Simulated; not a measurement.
Consider the ligand exchange at a B–C bond: `O=CBF` + `N[CH2][SnH3]` → `FBN[CH2][SnH3]` + `C=O`.

Computed with an electronic-structure code on PBE0-D4/def2-TZVP structures; ΔE is electronic, products minus reactants. CCSD(T)/CBS adds triple-zeta CCSD(T) − MP2 to the extrapolated MP2 energy (def2 sets, frozen cores). This one scheme is used for every species. Functionals use def2-TZVPP. Elements past krypton have def2 core potentials. For Sn outer-core shells are correlated without core-valence functions, which leaves a few kJ/mol of doubt a bond. One conformer a species, not always the lowest.

(1) Is it downhill or uphill in electronic energy at CCSD(T)/CBS, and by how much? (Best estimate.)

(2) What do these levels give: LDA (SPW92), PBE-D4, BHLYP-D4, ωB97X-V, ωB97M-V, revPBE, r2SCAN, r2SCANh, r2SCAN0, CCSD/def2-TZVPP, HF/def2-QZVPP, CCSD/CBS(def2)? (An estimate is asked.)

Largest T1 diagnostic among the species: 0.015.

## Answers

(1) The calculation gave: Downhill: ΔE = -154.7 kJ/mol.

(2) Computed: LDA (SPW92) -168.6, PBE-D4 -157.3, BHLYP-D4 -160.4, ωB97X-V -152.8, ωB97M-V -155.3, revPBE -149.8, r2SCAN -160.5, r2SCANh -160.4, r2SCAN0 -160.4, CCSD/def2-TZVPP -154.5, HF/def2-QZVPP -151.7, CCSD/CBS(def2) -153.9 kJ/mol.

At CCSD(T), def2-SVP lies −11.9 kJ/mol from the extrapolated value and def2-TZVPP −0.6 kJ/mol. From BLYP to BHLYP (50 % exact exchange), in def2-TZVPP and without D4, ΔE moves by −3.2 kJ/mol. Leaving LDA and LC-ωPBE aside and taking each functional with its dispersion term where it has one, the values, not all of them listed here, spread over 8.6 kJ/mol, from r2SCAN0-D4 to ωB97X-V. LDA lies −13.7 kJ/mol from PBE without D4.

Wall-clock times of runs on species here (4 to 12 atoms): PBE0-D4/def2-TZVPP single point (4 runs), 0.35 to 6.5 s each; LC-wPBE/def2-TZVPP single point (3 runs), 1.1 to 3.8 s each; wB97M-V/def2-TZVPP single point (4 runs), 1.2 to 25 s each; PBE0-D4/def2-TZVP vibrational analysis (4 runs), 4 s to 3.5 min each. They ran on 2 to 4 threads of various Arm Neoverse and Intel Xeon processors (where recorded). Some hosts were shared, and the program was a development build.
